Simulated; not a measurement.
Program: an electronic-structure code.

Input:

```yaml
crystal:
  periodic: [false, false, false]
  atoms:
    - { symbol: O, position_ang: [0.53155, -1.235317, 0.531154] }
    - { symbol: C, position_ang: [-0.482185, -0.961012, -0.089899] }
    - { symbol: Ge, position_ang: [0.076195, 0.941227, -0.134579] }
    - { symbol: H, position_ang: [-1.292593, -1.660485, -0.413088] }
    - { symbol: H, position_ang: [1.236432, 1.238734, -1.108273] }
    - { symbol: H, position_ang: [-0.069399, 1.676853, 1.214685] }
total_charge: 1
basis:
  gaussian: { orbitals: def2-SVP }
hamiltonian:
  xc: blyp
  dispersion: d4
neb:
  order_check: false
  images: 9
  f_tol: 0.2
  max_iterations: 8
  final_atoms:
    - { symbol: O, position_ang: [0.53155, -1.235317, 0.531154] }
    - { symbol: C, position_ang: [-0.482185, -0.961012, -0.089899] }
    - { symbol: Ge, position_ang: [0.076195, 0.941227, -0.134579] }
    - { symbol: H, position_ang: [-1.292593, -1.660485, -0.413088] }
    - { symbol: H, position_ang: [1.236432, 1.238734, -1.108273] }
    - { symbol: H, position_ang: [-0.069399, 1.676853, 1.214685] }
  initial_path: idpp
```

Run as:

```bash
$ dft run input.yaml --threads 1 --pin off --max-ram 2048MiB --backend cpu --events-out ev --progress --plain --runs-dir out
```

Q: What happens when this is run?

A: The input was rejected before any iteration.

```
Error: invalid value for `neb.final_atoms`: is identical to crystal.atoms — the two endpoints must differ for a path to exist
```

Cost: the BLYP-D4/def2-SVP path search behind this (6 atoms in its input) lasted 0.02 s of wall time on one thread of Arm Neoverse V2. The host was shared, and the program was a development build.
